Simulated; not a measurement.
Basis-set extrapolation for CH5FOSi (`FCO[SiH3]`) (PBE0-D4/def2-TZVP geometry, frozen core, the Gaussian-basis code of the program). Multiplicity 1, RHF reference.

```
                      def2-TZVPP   def2-QZVPP
                 HF  -504.150147  -504.169515
    MP2 correlation    -0.780499    -0.844616
CCSD(T) correlation    -0.839449      not run
```

Energies in hartree. Use E(X) = E(∞) + A·exp(−7.88·√X) for Hartree–Fock and E(X) = E(∞) + B·X^(−2.97) for correlation, with X = 3 and 4, and add CCSD(T) minus MP2 of the smaller set to the MP2 limit.

Question: What is the CCSD(T) energy at the basis-set limit?

Answer: HF limit: -504.169515 + (-0.019368) × 0.13774 = -504.17218. MP2 limit: -0.844616 + (-0.064117) × 0.74074 = -0.89211. Higher-order term: -0.839449 − (-0.780499) = -0.05895. Total: -505.12324 hartree, 350.9 kJ/mol below CCSD(T)/def2-TZVPP.

Wall times of runs on this molecule (9 atoms): PBE0-D4/def2-TZVPP single point, 3.3 s; PBE0-D4/def2-TZVP vibrational analysis, 2 min. They ran on 2 threads of Arm Neoverse V1. The hosts were shared, and the program was a development build.
